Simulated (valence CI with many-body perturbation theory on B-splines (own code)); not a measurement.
**Th50+ in brief**

Calculated by valence CI with perturbative core correlation (CI+MBPT): four valence electrons over a frozen Dirac-Fock core [Kr], radial functions for each j: 7 s, 7 p, 8 d, 6 f, 4 g, 1 h, with the one-electron correlation potential Σ1, the two-electron term Σ2, the three-electron term Σ3, Breit, model QED; selected CI, second order for the rest, scaled by the run's own slope (own B-spline code, finite nucleus).

No measured spectrum was set against this ion. As an estimate, large intervals hold to a few tenths of a per cent, small ones and those within an open d or f shell to about a per cent. The list stops below the first excitations out of the core. Only levels of the ground parity were solved; by the run's estimate the other parity begins above the list, which can be wrong where configurations are misplaced.

Levels are named by their leading jj configuration (3d3/2^4 stands for four electrons in 3d with j = 3/2), which in mixed levels can hold well under half, so a name can repeat and another be missing.

Rates and lifetimes use the calculated energies. Strong lines usually hold to 10 to 20 %, long lifetimes can be off by a factor of two.

(1) What is the ground level?

(2) What is the ionisation energy?

(3) Name the longest-lived excited levels whose lifetime is computed, and their main decay.

(4) How well does LS coupling describe the low levels?

Results:

(1) (4d3/2^4) J=0, composition 61 % 4d4 3P + 24 % 4d4 5D + 15 % 4d4 1S.

(2) 2865.6 eV; NIST lists 2864 ± 4 eV (theoretical).

(3) (4d3/2^2 4d5/2^2) J=6 at 849620 cm⁻¹ lives 3.08 ms, mostly by E2 to (4d3/2^3 4d5/2) J=4. The lifetime of (4d3/2^3 4d5/2) J=4 is too uncertain to give, and may be longer. The lifetime of (4d3/2^3 4d5/2) J=3 is too uncertain to give, and may be longer.

(4) Among the lowest 20 levels the leading LS term, summed over configurations, holds 49 % on average. For single configurations the figures are 49 % in LS and 98 % in jj coupling. Terms mix most in the J = 2 level at 444860 cm⁻¹, where the leading one holds 27 %.

Run time: the run behind this needed 41 s (wall time) on one thread of Arm Neoverse V2. The host was shared with other jobs, which can slow a run.
